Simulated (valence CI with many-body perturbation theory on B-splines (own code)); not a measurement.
Isoelectronic trend, 5 electrons, B to Og113+

Calculated by relativistic CI+MBPT: three valence electrons over a frozen Dirac-Fock core [He], a basis of 11 s, 11 p, 9 d, 7 f, 5 g, 2 h, 1 i functions for each j, with the one-electron correlation potential Σ1, the two-electron term Σ2, the three-electron term Σ3, Breit, model QED; selected CI, second order for the rest (own B-spline code, finite nucleus). Basis and details of the method differ along the sequence, and some ions are missing.

Excitation energies in eV above the lowest level of each ion. Labels name the leading LS component, so a column can jump where levels mix; a blank means that no level of the computed list carries the label, and where several do, the lowest of them is shown. The ionisation energies from NIST are mostly theoretical or semi-empirical. By estimate, excited configurations hold to about 0.1 % in light ions and 0.5 % in heavy ones, terms of the ground configuration to 0.5 to 2 %, and small fine-structure intervals to 10 cm⁻¹ or more; near the neutral end and where shells cross, configurations can be misplaced by 0.1 to 0.6 eV.

| Ion | Lowest level | IE (eV) | IE, NIST (eV) | 2s²2p ²P°_3/2 | 2s2p² ²D_3/2 | 2s2p² ²P_1/2 | 2s2p² ⁴P_5/2 | 2s2p² ²P_3/2 | 2p³ ²D°_5/2 | 2s²3s ²S_1/2 |
| --- | --- | --- | --- | --- | --- | --- | --- | --- | --- | --- |
| B | 2s²2p ²P°_1/2 | 8.2952 | 8.29802 | 0.001870 | 5.936 |  | 3.591 |  |  | 4.962 |
| Al8+ | 2s²2p ²P°_1/2 | 330.17 | 330.21 ± 0.04 | 0.6059 | 32.21 | 43.92 | 18.51 | 44.28 | 64.48 | 186.1 |
| Ca15+ | 2s²2p ²P°_1/2 | 973.74 | 973.7 ± 0.3 | 4.540 | 59.45 | 78.63 | 37.26 | 80.10 | 117.2 | 545.7 |
| Co22+ | 2s²2p ²P°_1/2 | 1961.2 | 1960.8 ± 0.8 | 17.32 | 97.76 | 112.1 | 69.32 | 132.1 | 188.9 | 1097 |
| Se29+ | 2s²2p ²P°_1/2 | 3302.8 | 3301.8 ± 2.1 | 47.58 | 155.6 | 166.2 | 122.8 | 218.5 | 297.6 | 1847 |
| Mo37+ | 2s²2p ²P°_1/2 | 5288.6 | 5287 ± 4 | 119.5 | 260.9 | 266.2 | 222.2 | 393.3 | 500.0 | 2960 |
| In44+ | 2s²2p ²P°_1/2 | 7444.3 | 7442 ± 6 | 234.1 | 406.4 | 408.3 | 585.4 | 652.1 | 784.5 | 4171 |
| Ba51+ | 2s²2p ²P°_1/2 | 10018 | 10023 ± 4 | 420.5 | 626.0 | 625.7 | 979.5 | 1058 | 1217 | 5622 |
| Eu58+ | 2s²2p ²P°_1/2 | 13044 | 13050 ± 6 | 708.2 | 950.0 | 948.5 | 1579 | 1669 | 1859 | 7335 |
| Yb65+ | 2s²2p ²P°_1/2 | 16566 | 16570 ± 30 | 1136 | 1418 | 1416 | 2463 | 2566 | 2788 | 9339 |
| Ir72+ | 2s²2p ²P°_1/2 | 20642 | 20650 ± 70 | 1756 | 2082 | 2080 | 3735 | 3851 | 4109 | 11670 |
| At80+ | 2s²2p ²P°_1/2 | 26077 | 26090 ± 150 | 2789 | 3172 | 3171 | 5844 | 5977 | 6280 | 14810 |
| Cm91+ | 2s²2p ²P°_1/2 | 35201 | 35200 ± 300 | 5048 | 5515 | 5516 | 10430 | 10590 | 10950 | 20140 |
| Lr98+ | 2s²2p ²P°_1/2 | 42271 | 42300 ± 500 | 7246 | 7756 | 7759 | 14860 | 15040 | 15430 | 24340 |
| Ds105+ | 2s²2p ²P°_1/2 | 50641 | 50700 ± 600 | 10340 | 10860 | 10860 | 21040 | 21250 | 21620 | 29390 |
| Og113+ | 2s²2p ²P°_1/2 | 62383 |  | 15550 | 15920 | 15930 | 31320 | 31560 | 31750 | 36640 |

Does the computed ground configuration or its J change in this range?

No, it stays 2s²2p with J = 1/2; its leading component is 93 % ²P° at the start and 100 % ²P° at the end, where the leading jj configuration holds 100 %.

Shares of the ionisation energy in eV, for some of the ions:

```json
{"Ion": "B", "Σ1": "0.0614", "Σ2": "-0.0150", "Σ3": "-0.00234", "Breit": "-0.000644", "QED": "0.000217"}
{"Ion": "Ca15+", "Σ1": "0.294", "Σ2": "-0.0558", "Σ3": "-0.0305", "Breit": "-0.417", "QED": "0.0189"}
{"Ion": "Se29+", "Σ1": "0.344", "Σ2": "-0.0645", "Σ3": "-0.0386", "Breit": "-2.49", "QED": "0.0682"}
{"Ion": "In44+", "Σ1": "0.399", "Σ2": "-0.0731", "Σ3": "-0.0454", "Breit": "-8.28", "QED": "0.0847"}
{"Ion": "Eu58+", "Σ1": "0.467", "Σ2": "-0.0819", "Σ3": "-0.0553", "Breit": "-19.2", "QED": "-0.191"}
{"Ion": "Ir72+", "Σ1": "0.569", "Σ2": "-0.0934", "Σ3": "-0.0729", "Breit": "-38.4", "QED": "-1.42"}
{"Ion": "Cm91+", "Σ1": "0.836", "Σ2": "-0.118", "Σ3": "-0.125", "Breit": "-87.1", "QED": "-8.04"}
{"Ion": "Ds105+", "Σ1": "1.26", "Σ2": "-0.147", "Σ3": "-0.219", "Breit": "-154", "QED": "-23.9"}
```

Cost: 16 timed runs behind this took 58 s to 2.9 min of wall time each (median 1.8 min), on one thread of various AMD EPYC, Arm Neoverse and Intel Xeon processors. The hosts were shared with other jobs, which can slow a run.
